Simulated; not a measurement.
A geometry optimisation was started from the structure below. TiCl4 (intended: SMILES [Cl][Ti]([Cl])([Cl])[Cl]), positions of Ti1 and Cl2 exchanged.

```xyz
5

Ti     1.6991    -0.5494    -1.1287
Cl    -0.0009     0.0005     0.0019
Cl     0.5852     0.4616     1.9739
Cl    -0.9101     1.6903    -0.8767
Cl    -1.3734    -1.6030     0.0296
```
Charge 0, spin multiplicity 1.

Does this structure survive relaxation with PBE0/def2-TZVP, restricted, and what comes out?

After 15 energy evaluations the energy has fallen by 358.3 kcal/mol and the intended bonds are there. Against the start: No longer counted as bonds: Cl2–Cl3 (2.11 → 3.53 Å), Cl2–Cl4 (2.11 → 3.53 Å), Cl2–Cl5 (2.11 → 3.53 Å). Newly counted as bonds: Ti1–Cl3 (3.45 → 2.16 Å), Ti1–Cl4 (3.45 → 2.16 Å), Ti1–Cl5 (3.45 → 2.16 Å). The end point (Td): minimum.

Final geometry:
```xyz
5

Ti     0.0001     0.0000    -0.0001
Cl    -1.7394     0.5623     1.1565
Cl     1.7610     0.0976     1.2527
Cl     0.2259     1.3578    -1.6689
Cl    -0.2477    -2.0176    -0.7402
```

Bonds are judged by distance (1.2 times the sum of covalent radii, 1.32 for bridging hydrogen, 1.5 where pieces are held stiffly; atoms across a flat four-ring of two O, N, S or halogen bridges, and doubly bridged s-block atoms, are not joined).

The first relaxation and Hessian took roughly 8 core-minutes.
